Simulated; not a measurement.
Initial-state core-level shifts of the radon ion Rn+ when its valence configuration changes from [Hg] 6p5. Method: Dirac Kohn-Sham, PBEsol, spin-unpolarised, spherical densities, point nucleus; open shells fill j = l - 1/2 first; computed with a radial shooting solver on a logarithmic mesh with Libxc functionals. Shifts are changes of the shell-averaged eigenvalues in eV (positive: less bound).

| valence | 2p | 3d | 4s | 5p |
|---|---|---|---|---|
| [Xe] 4f14 5d10 6s1 6p6 | -2.009 | -2.018 | -2.019 | -1.937 |
| [Xe] 4f14 5d10 6s1.5 6p5.5 | -1.012 | -1.016 | -1.017 | -0.976 |
| [Xe] 4f14 5d9 6s2 6p6 | -7.542 | -7.435 | -7.191 | -6.031 |

Timing: 4 timed runs behind this took 0.15 s of wall time each, on one thread (processor not recorded).
